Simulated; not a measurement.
Molecule: sum formula ZrOCl, net charge 0, doublet state. The spin state was set by rule; other spins were not relaxed. SMILES: [O]=[Zr][Cl]

Atoms: Zr1, O2, Cl3. Bonds: Zr1-O2, Zr1-Cl3.

Optimised bond lengths (Å) and angles (degrees) at several levels: HF/def2-TZVP with the program; r2SCAN/def2-TZVP with the program; B3LYP-D3(BJ)/def2-TZVP with the program.

```tsv
coordinate	HF/def2-TZVP	r2SCAN/def2-TZVP	B3LYP-D3(BJ)/def2-TZVP
Zr1-O2	1.705	1.735	…
Zr1-Cl3	2.407	2.356	…
O2-Zr1-Cl3	115.1	108.7	…
```

Task: Fill in the missing entries.

Result: 
- Zr1-O2, B3LYP-D3(BJ)/def2-TZVP: 1.735
- Zr1-Cl3, B3LYP-D3(BJ)/def2-TZVP: 2.369
- O2-Zr1-Cl3, B3LYP-D3(BJ)/def2-TZVP: 109.9
